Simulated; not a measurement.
The tin ion Sn+, 49 electrons, occupied as [Kr] 4d10 5s2 5p1. Method: scalar-relativistic Kohn-Sham, LDA (Slater exchange, VWN5 correlation), spin-unpolarised, spherical densities, finite nucleus; Fermi nuclear charge, rms radius 4.6519 fm; computed with a radial shooting solver on a logarithmic mesh with Libxc functionals.

Normalised radial functions P(r) = r R(r), r in bohr:

r,3p,5p,6s
0.001182,0.0031,0.0004,0.0087
0.00188,0.0070,0.0008,0.0129
0.003014,0.0160,0.0019,0.0188
0.004793,0.0363,0.0044,0.0263
0.007684,0.0820,0.0099,0.0345
0.01222,0.1768,0.0213,0.0399
0.01959,0.3625,0.0435,0.0356
0.03116,0.6581,0.0787,0.0126
0.04996,0.9906,0.1169,-0.0315
0.07945,1.0049,0.1129,-0.0651
0.1274,0.1770,0.0029,-0.0259
0.2026,-1.2714,-0.1607,0.0765
0.3248,-1.8668,-0.1181,0.0624
0.5166,-0.9888,0.1945,-0.1131
0.8281,-0.1668,0.2390,-0.0847
1.317,-0.0064,-0.2302,0.1938
2.112,0.0000,-0.6347,0.2046
3.358,0.0000,-0.5341,-0.2107
5.384,0.0000,-0.1823,-0.4827
8.563,0.0000,-0.0195,-0.2564
13.73,0.0000,-0.0003,-0.0368

3p: eigenvalue -706.46 eV, 1 radial node at r = 0.135 bohr, <r> = 0.338 bohr, 90 % of the charge inside 0.508 bohr. 5p: eigenvalue -10.519 eV, 3 radial nodes at r = 0.128, 0.394, 1.08 bohr, <r> = 2.88 bohr, 90 % of the charge inside 4.29 bohr. 6s (empty): eigenvalue -4.240 eV, 5 radial nodes at r = 0.0363, 0.144, 0.388, 0.964, 2.74 bohr, <r> = 5.88 bohr, 90 % of the charge inside 8.48 bohr.

Cost: the run behind this took 0.17 s of wall time on one thread (processor not recorded).
